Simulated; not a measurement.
The numbers below are computed, except where a source is named.
Species: Zn25+. Configuration: [He] 2s2 2p1.

Code: a radial shooting solver on a logarithmic mesh with Libxc functionals. Model: scalar-relativistic Kohn-Sham, PBE, spin-polarised, spherical densities, point nucleus; open shells are filled with parallel spins first.

Energy parts (eV):
total: -32195.886
kinetic: 32902.832
electron-nucleus: -66941.257
Hartree: 2605.172
exchange-correlation: -762.632

Orbitals (lengths in bohr, moments of r in powers of bohr; <r^-3> diverges for s and p1/2):
orbital  occ.  eigenvalue (eV)  <1/r>  <r^-3>
1s up       1        -11192.19  30.32       -
1s down     1        -11184.46  30.34       -
2s up       1        -2512.820  7.173       -
2s down     1        -2498.489  7.147       -
2p up       1        -2415.626  7.022   967.8
2p down     0        -2398.596  7.006   963.7
3s up       0        -1055.373  3.058       -
3s down     0        -1051.439  3.050       -
3p up       0        -1024.884  3.006   268.8
3p down     0        -1020.601  2.999   268.1

The highest occupied level is 2p up at -2415.6 eV. For comparison, the ionisation energy in NIST's Atomic Spectra Database is 2492 eV (semi-empirical). In exact Kohn-Sham theory the highest level is minus the ionisation energy, but local and semilocal functionals leave it too shallow, through self-interaction and a potential that decays too fast; potentials with the right tail come closer. The density falls to 0.001 e/bohr^3 at r = 0.67 bohr.

The run behind this needed 0.09 s on one thread (processor not recorded).
